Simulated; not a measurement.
Input (r2SCAN/def2-TZVPD):

Input:
```yaml
crystal:
  periodic: [false, false, false]
  atoms:
    - {symbol: Li, position_ang: [-0.00000000, -0.00000000, -0.00000000]}
    - {symbol: F, position_ang: [1.87520030, -0.00004519, -0.02881500]}
    - {symbol: F, position_ang: [-0.93760611, 1.62418276, 0.01147264]}
    - {symbol: F, position_ang: [-0.93759420, -1.62413757, 0.01734236]}
basis:
  gaussian:
    orbitals: def2-TZVPD
hamiltonian:
  xc: {name: r2SCAN}
total_charge: -2
magnetization: {spin_polarized: true, initial_magnetization: 2}
```

End of the output:

```
756 factors; their error is unknown
mean field: 0.46 GiB planned
mean field evaluation 1: about -8320.8154 eV, gradient 9.6e1 eV
mean field evaluation 2: about -8300.9961 eV, gradient 1.4e2 eV
mean field evaluation 4: about -8341.0174 eV, gradient 5.7e1 eV
mean field evaluation 8: about -8349.6784 eV, gradient 2.9e1 eV
mean field evaluation 16: about -8354.1446 eV, gradient 5.0e-4 eV
mean field evaluation 32: about -8352.7288 eV, gradient 1.7e1 eV
mean field evaluation 64: about -8354.0393 eV, gradient 9.8e-5 eV
mean field evaluation 96: about -8353.9515 eV, gradient 2.1e0 eV
mean field evaluation 128: about -8353.9410 eV, gradient 5.3e-1 eV
mean field evaluation 160: about -8353.8757 eV, gradient 6.1e0 eV
mean field -8354.14461674 eV, -307.0091520227 hartree, gradient 2.4e-6 eV, S^2 2.006254; 10 other end points of the search recorded, 0 dependent functions left out
reference -8354.14466666 eV, -307.0091538570 hartree; 17, 15 occupied and 120, 122 virtual orbitals, 756 factors
Total energy: -8354.14466666 eV, -307.0091538570 hartree
```

This state (charge -2, triplet) is run at the relaxed geometry of the species with charge -2 and multiplicity 1, and is a spin state other than that species' own. The geometry was relaxed with B3LYP-D3(BJ)/def2-TZVP. In this triplet dianion the promoted electron is probably unbound and held only by the finite basis, so the energy belongs to this basis and need not be that of a bound state.
